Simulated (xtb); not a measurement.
C4H5 (SMILES [CH2-]C#CC), charge -1, singlet, geometry from GFN2-xTB, atoms displaced at random by about 0.06 Å a coordinate; GFN2-xTB run with xtb.

Starting point, a job that works:

xtb was given this input:
```
$ xtb mol.xyz --gfn 2 --chrg -1 --uhf 0 --opt --json

# file mol.xyz
9

C      0.01401048     0.00912149     2.03268085
C      0.00127336    -0.05126261     0.67458856
C      0.12216546    -0.44094547    -0.62576650
C      0.03422569     0.28794380    -1.98554598
H     -0.86605738     0.00851883     2.59999285
H      0.93093786    -0.03870659     2.52524715
H     -0.02400251     1.36057300    -1.87540732
H      0.90784803    -0.05739434    -2.44652977
H     -0.87260853    -0.08195600    -2.49336485
```

It converges to -11.15312 Eh.

Edit:
```diff
-$ xtb mol.xyz --gfn 2 --chrg -1 --uhf 0 --opt --json
+$ xtb mol.xyz --gfn 2 --chrg -1 --uhf 0 --opt --charge=0 --json
```

Question: What does the program do after this edit?

Answer: An option is misspelt. The program ignores the option; the run is otherwise unchanged.

Edit:
```diff
-$ xtb mol.xyz --gfn 2 --chrg -1 --uhf 0 --opt --json
+$ xtb mol.xyz --gfn 3 --chrg -1 --uhf 0 --opt --json
```

Question: What happens when this is run?

Answer: --gfn 3 names no method. The program accepts it and gives the same energy as the correct input, -11.15312 Eh, so here the slip does no harm.

Edit:
```diff
-$ xtb mol.xyz --gfn 2 --chrg -1 --uhf 0 --opt --json
+$ xtb mol.xyz --gfn 2 --chrg -1 --uhf 0 --opt --alpb chcl2 --json
```

Question: What happens when this is run?

Answer: The solvent name is misspelt. The program stops before any SCF cycle: `-1- solv_model_loadInternalParam: solvent: 'chcl2' is not parametrized`.
